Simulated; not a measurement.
`FCO[SiH3]` + `[OH][MgH]` → `[MgH][O][SiH3]` + `OCF` at 298.15 K and 1 bar (ligand exchange at the Si–O bond).

Calculated with an electronic-structure code (gas phase, PBE0-D4/def2-TZVP geometries, no zero-point term in ΔE). CCSD(T)/CBS is the MP2 limit (def2-TZVPP, def2-QZVPP) plus CCSD(T) − MP2 in def2-TZVPP, frozen cores. For Mg outer-core shells are correlated without core-valence functions, which leaves a few kJ/mol of doubt a bond. One conformer a species, not always the lowest.

```
         species  CCSD(T)/CBS energy (Eh)  H − E (kJ/mol)  S (J/(mol·K))
     `FCO[SiH3]`               -505.12324           176.2          316.0
     `[OH][MgH]`               -276.29839            59.0          252.1
`[MgH][O][SiH3]`               -566.62487           107.4          302.1
           `OCF`               -214.81254           130.4          256.5
```

H − E and S are ideal-gas, rigid-rotor, harmonic terms from PBE0-D4/def2-TZVP, for one conformer and one mirror image of each species. 1 Eh = 2625.50 kJ/mol, R = 8.31446 J/(mol·K).

Problem. By hand: ΔE, ΔH, ΔS and ΔG.

Solution. ΔE = (-566.62487) + (-214.81254) − (-505.12324) − (-276.29839) = -0.01578 Eh = -41.4 kJ/mol. Δ(H − E) = 107.4 + 130.4 − 176.2 − 59.0 = 2.6, so ΔH = -38.8 kJ/mol. ΔS = 302.1 + 256.5 − 316.0 − 252.1 = -9.5 J/(mol·K). ΔG = -38.8 − 298.15 × (-9.5)/1000 = -36.0 kJ/mol.

Problem. By hand: the equilibrium constant, and the temperature at which ΔG would vanish if ΔH and ΔS stayed fixed.

Solution. log₁₀ K = −ΔG/(RT ln 10) = 6.3. ΔG = 0 at ΔH/ΔS = 4084 K, far beyond where these terms or the molecules hold.

The number of gas molecules stays the same, so ΔS is small and ΔH decides. A doubt of 5 kJ/mol in ΔE shifts log₁₀ K by 0.9 here. Other conformers and mirror images would add mixing entropy, several J/(mol·K) or more a flexible species. These are equilibria of isolated gas molecules and say nothing of rates. Largest T1 diagnostic: 0.012 (customary marks: 0.02 for closed shells, 0.045 for open ones).

Wall times of runs on species here (4 to 9 atoms): PBE0-D4/def2-TZVPP single point (4 runs), 0.4 to 3.3 s each on 2 to 4 threads; CCSD(T)/def2-QZVPP single point, 7.5 s on 4 threads; PBE0-D4/def2-TZVP relaxation (4 runs), 4.4 to 45 s each on 2 to 4 threads; MP2/def2-QZVPP single point (3 runs), 4.3 to 22 s each on 2 threads; CCSD(T)/def2-TZVPP single point (4 runs), 0.95 to 94 s each on 2 to 4 threads; PBE0-D4/def2-TZVP vibrational analysis (4 runs), 4.2 s to 2 min each on 2 to 4 threads. The processor was Arm Neoverse V1 (where recorded). Some hosts were shared, so the times are rough. The program was a development build.
